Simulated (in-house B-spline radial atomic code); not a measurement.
# Ionising Ac IX (Ac8+) with different functionals

Computed with a radial B-spline atomic code at the basis-set limit: four-component Dirac-Coulomb Hamiltonian, Fermi nucleus of rms radius 5.66974 fm, spin-restricted, spherical fractional occupations for the functionals. The ionisation energy is the difference of two self-consistent energies, [Xe] 4f14 5d10 6s2 6p1 → [Xe] 4f14 5d10 6s2, without Breit or QED terms; ε is the level of the shell that loses the electron (mean over j). The electron is taken from both j subshells in proportion to 2j + 1, so the result is a j average, not the step between ground levels.

Hybrids are left out here: with spherical fractional occupations of an open shell their exact exchange keeps a self-interaction that integer-occupation calculations don't have.

```tsv
method	rung	ΔSCF (eV)	-ε(6p) (eV)
LDA VWN5	LDA	109.30	102.75
relativistic LDA	LDA	109.17	102.63
LDA PW92	LDA	109.30	102.75
LDA exchange-only	LDA	107.73	101.17
PBE	GGA	108.72	102.17
PBEsol	GGA	108.75	102.25
BLYP	GGA	?	?
RPBE	GGA	108.49	101.96
PW91	GGA	108.87	102.32
BP86	GGA	108.84	102.36
AM05	GGA	?	?
OLYP	GGA	108.52	101.98
```

(1) What does AM05 give?

(2) What does BLYP give?

(3) How do they compare with the NIST value?

Answers

(1) ΔSCF 108.75 eV, and -ε(6p) = 102.26 eV.

(2) ΔSCF 108.87 eV, and -ε(6p) = 102.26 eV.

(3) NIST lists 114 eV ± 2.2 (tabulated theory, ground level to ground level). Errors run from -6.17 to -4.60 eV. The correlated functionals all miss on the same side by more than they spread, so the cause is common to them (Breit-QED terms, spin polarisation, the choice among j levels, multiplet and fine-structure energies, or a listed next ion that isn't the cheapest removal here) and closeness doesn't rank the functionals.

Time and hardware: 12 timed runs behind this took 1.5 to 1.9 s of wall time each (median 1.6 s), on one thread (processor not recorded).
